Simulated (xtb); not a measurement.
xtb input:

```bash
xtb mol.xyz --gfn 1 --sp --chrg -1 --uhf 0
```
mol.xyz:
```
9

C     -1.75773085    -0.10134345     0.05558461
C     -0.74252211    -1.22251470     0.05791304
C      0.56677545    -0.84964834     0.00782957
C      1.06008694     0.49517278    -0.04619186
N      1.44093606     1.59274886    -0.08962976
H     -1.37583168     0.93737169     0.01383326
H     -2.44356205    -0.23660060    -0.79067201
H     -2.39151303    -0.18586039     0.94776521
H      1.36469773    -1.59415053     0.00566966
```

Problem. What final total energy does it print?

Solution. -13.90201 Eh (GFN1-xTB).
